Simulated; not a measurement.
Reactions of `FB(F)[CH2][SbH2]`.

Gas-phase electronic energies from the program, PBE0-D4/def2-TZVP geometries. CBS: MP2 limit from def2 TZ/QZ plus the TZ coupled-cluster correction, frozen cores. This one scheme is used for every species. DFT in def2-TZVPP. Elements past krypton have def2 core potentials. For Sb outer-core shells are correlated without core-valence functions, which leaves a few kJ/mol of doubt a bond. One conformer a species, not always the lowest.

| reaction | B2PLYP (kcal/mol) | PBE0-D4 (kcal/mol) | HF/CBS(def2) (kcal/mol) |
| --- | --- | --- | --- |
| `FB(F)[CH2][SbH2]` + H₂ → `CB(F)F` + `[SbH3]` | -9.3 | -8.5 | -14.7 |
| `FB(F)[CH2][SbH2]` + SiH₄ → `[SiH3][CH2][SbH2]` + `FBF` | 5.7 | 5.9 | 5.9 |
| `FB(F)[CH2][SbH2]` + `O[SiH3]` → `FB(F)O[SiH3]` + `[CH3][SbH2]` | -25.7 | -23.7 | -30.6 |
| `FB(F)[CH2][SbH2]` + H₂ → `FBF` + `[CH3][SbH2]` | -0.2 | 1.9 | -4.8 |
| `FB(F)[CH2][SbH2]` + `N[SiH3]` → `FB(F)N[SiH3]` + `[CH3][SbH2]` | -21.2 | -20.1 | -23.9 |
| `FB(F)[CH2][SbH2]` + `[SiH3][SiH2]CCl` → `ClC[SiH2][SbH2]` + `FB(F)C[SiH3]` | -12.0 | -12.1 | -12.9 |
| `FB(F)[CH2][SbH2]` + H₂S → `S[CH2][SbH2]` + `FBF` | 20.1 | 20.9 | 20.0 |
| `FB(F)[CH2][SbH2]` + CH₃OH → `COB(F)F` + `[CH3][SbH2]` | -26.2 | -24.1 | -29.6 |
| `FB(F)[CH2][SbH2]` + `C=NCO` → `C=NC[O][SbH2]` + `CB(F)F` | -3.8 | -2.1 | -3.8 |
| `FB(F)[CH2][SbH2]` + `CNC` → `CN(C)B(F)F` + `[CH3][SbH2]` | -23.5 | -22.6 | -24.4 |

(1) Give the CCSD(T)/CBS values in the same order. (Estimate.)

Largest T1 diagnostic: 0.014, for `C=NC[O][SbH2]`.

## Answers

(1) Computed: -6.5, 4.7, -24.4, 1.4, -20.4, -12.3, 20.0, -24.7, -3.0, -22.8 kcal/mol.

Wall times of runs on species here (2 to 12 atoms): PBE0-D4/def2-TZVPP single point (23 runs), 0.05 to 4.5 s each; PBE0-D4/def2-TZVP relaxation (23 runs), 0.15 to 98 s each; PBE0-D4/def2-TZVP vibrational analysis (19 runs), 0.15 s to 3.2 min each; CCSD(T)/def2-TZVPP single point (23 runs), 0.1 s to 5.6 min each. They ran on 2 to 4 threads of Arm Neoverse V1 or Arm Neoverse V2 (where recorded). Some hosts were shared with other jobs. The program was a development build.
